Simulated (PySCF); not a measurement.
C3H4F3O (doublet state).
Z-matrix (Å and degrees, GFN2-xTB geometry), rows numbered from 1:
```
C 
C   1  1.4657
O   2  1.4416  1  109.07
C   3  1.3134  2  115.70  1   178.31
F   4  1.3498  3  113.82  2   -61.60
F   4  1.3495  3  113.96  2    58.23
F   4  1.3252  3  109.99  2   178.36
H   1  1.0687  2  119.77  3    -4.81
H   1  1.0699  2  119.12  3   176.54
H   2  1.1057  1  111.56  3   120.21
H   2  1.1041  1  111.59  3  -120.37
```

The hyperfine couplings belong to this conformer and change with its torsions.

Identity: `[CH2]COC(F)(F)F` [radical].

Level of theory: PySCF, UKS B3LYP, pcH-1 on C F H O, non-relativistic, mean-field spin-orbit, GIAO. Isolated species at its GFN2-xTB geometry (one conformer only). A GFN2-xTB geometry isn't a minimum of the functional, and hyperfine couplings can be far from their values at a DFT geometry. Stability of the SCF solution: not tested.

Question: The isotropic 13C couplings are +88.1, -40.9, -1.4 MHz. Assign them to C1; C2; C4.

Answer: 
```csv
site,a_iso (MHz),ρ(0) (bohr⁻³),position,distance from C1 (Å),spin population,largest |T| (MHz)
C1,+88.1,+0.0784,largest spin population,0.00,+1.08,165.8
C2,-40.9,-0.0364,1 bond from C1,1.47,-0.09,2.7
C4,-1.4,-0.0012,3 bonds from C1,3.58,0.00,0.7
```

Question: The isotropic 1H couplings, averaged over equivalent nuclei, are +127.1, -65.8 MHz. Assign them to H8/H9; H10/H11.

Answer: 
```csv
site,a_iso (MHz),ρ(0) (bohr⁻³),position,distance from C1 (Å),bound to,spin population there,largest |T| (MHz)
H8/H9,-65.8,-0.0147,"α, 1 bond from C1",1.07,C1,+1.08,40.5
H10/H11,+127.1,+0.0284,"β, 2 bonds from C1",2.14,C2,-0.09,9.3
```

ρ(0) is the spin density at the nucleus and T the dipolar tensor; entries for several nuclei are means. Largest spin populations (Mulliken): C1 (+1.08) and C2 (-0.09). C1 is the only atom above +0.15. The positive populations add up to 1.18 and the negative ones to -0.18, together 2S = 1. The angles at C1 add up to 360.0°, so it is planar; its axial dipolar tensor and the negative couplings of its protons fit spin in a p orbital normal to that plane.

Means are taken over nuclei equivalent by connectivity, which assumes that they swap fast. The 1H value of +127.1 MHz is a mean of couplings from 119.3 to 134.8 MHz in this one geometry, not an average over conformers.

Cost: the PySCF run behind this (11 atoms in its input) needed 37 s on one thread of Arm Neoverse V2, with a peak memory of 0.75 GiB. The host was shared with other jobs, which can slow a run.
